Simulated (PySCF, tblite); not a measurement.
Isomers of C3H4ClOSi (doublet state). Level: GFN2-xTB in tblite, geometry and Hessian alike; calculated harmonic values, unscaled, isolated species. Against measured fundamentals such values can be off by several per cent, at times by over 20. Modes of hydrogen on silicon can be 10 to 20 % off. One conformer each. Open shells enter through the occupations alone, without spin polarisation, and single modes of such species can be off by tens of per cent.

Electronic energies: B3LYP/pcH-1 single points on the GFN2-xTB geometries (PySCF, gas phase).

| SMILES | electronic energy, lowest = 0 (kcal/mol) |
| --- | --- |
| O=C/C(Cl)=C\[SiH2] | 0.0 |
| C=C(Cl)C(=O)[SiH2] | 3.9 |
| [H]/[C]=C(/Cl)C(=O)[SiH3] | 31.5 |
| O=C/C(Cl)=[C]\[SiH3] | 15.2 |

Q: How do GFN2-xTB zero-point energies change the relative energies?

A: 
```
                   SMILES  ZPE (kcal/mol)  of it from modes above 1550 cm⁻¹  electronic (kcal/mol)  with ZPE, lowest = 0 (kcal/mol)  lowest mode (cm⁻¹)  rings
       O=C/C(Cl)=C\[SiH2]            34.7                              17.3                    0.0                              0.0                 115      0
       C=C(Cl)C(=O)[SiH2]            35.0                              18.1                    3.9                              4.1                  56      0
     O=C/C(Cl)=[C]\[SiH3]            32.5                              18.6                   15.2                             13.0                  50      0
[H]/[C]=C(/Cl)C(=O)[SiH3]            32.4                              19.3                   31.5                             29.1                  11      0
```

The zero-point energies span 2.6 kcal/mol, from `[H]/[C]=C(/Cl)C(=O)[SiH3]` to `C=C(Cl)C(=O)[SiH2]`. The order is unchanged.

Q: And how do the electronic energies of GFN2-xTB itself compare?

A: `O=C/C(Cl)=C\[SiH2]` 0.0; `C=C(Cl)C(=O)[SiH2]` 0.5; `O=C/C(Cl)=[C]\[SiH3]` 24.8; `[H]/[C]=C(/Cl)C(=O)[SiH3]` 31.7 kcal/mol, lowest = 0. Against the energies above, taken from the same isomer `O=C/C(Cl)=C\[SiH2]`, the largest difference is 9.6 kcal/mol.

Q: What do entropy and thermal enthalpy add at 298.15 K and 1 bar (rigid rotor, harmonic oscillator, one conformer each)?

A: 
| SMILES | point group | symmetry number | S (cal/(mol K)) | H − H(0) (kcal/mol) | ZPE + H − H(0) − TS (kcal/mol) |
| --- | --- | --- | --- | --- | --- |
| O=C/C(Cl)=C\[SiH2] | Cs | 1 | 88.0 | 5.44 | 13.9 |
| C=C(Cl)C(=O)[SiH2] | Cs | 1 | 88.4 | 5.49 | 14.1 |
| O=C/C(Cl)=[C]\[SiH3] | Cs | 1 | 91.9 | 5.78 | 10.9 |

S holds R ln(2S + 1) for the spin.

Not tabulated: `[H]/[C]=C(/Cl)C(=O)[SiH3]` (lowest mode only 10 cm⁻¹).

Wall time of the runs with 10 atoms in the input: PySCF (4 runs), 38 to 69 s each. They ran on one thread of various Arm Neoverse processors. Each time covers all that its run computed. The hosts were shared with other jobs, which can slow a run.
